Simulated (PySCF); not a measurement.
**Two-component Hartree-Fock for At⁸³⁺ (astatine, charge +83)**

Start: 1s2. Calculated with PySCF 2.14 in an uncontracted even-tempered set (16 s from 35 bohr⁻², ratio 2.6; 13 p from 45 bohr⁻², ratio 2.6; 6 d from 46 bohr⁻², ratio 2.8; 3 f from 1900 bohr⁻², ratio 2.8): generalised Hartree-Fock with the X2C-1e Hamiltonian and a Gaussian nucleus; spin-orbit coupling (SO) screened by Boettger's factors.

```csv
spinor shell,electrons,"ε, screened SO (eV)",weight of nominal j (screened SO),"rms radius, screened SO (bohr)"
1s1/2,2,-108244.3,1.000,0.0171
```

```json
{"quantity": "E (hartree)", "screened SO": "-8023.47070"}
{"quantity": "M_J", "screened SO": "0"}
{"quantity": "⟨J²⟩", "screened SO": "0.000"}
{"quantity": "⟨L²⟩", "screened SO": "0.000"}
{"quantity": "⟨S²⟩", "screened SO": "0.000"}
```

Breit and QED terms are absent; they matter most for the inner s and p1/2 levels.

Densities and radii are taken from the X2C orbitals without a picture-change correction, which distorts them close to the nucleus.
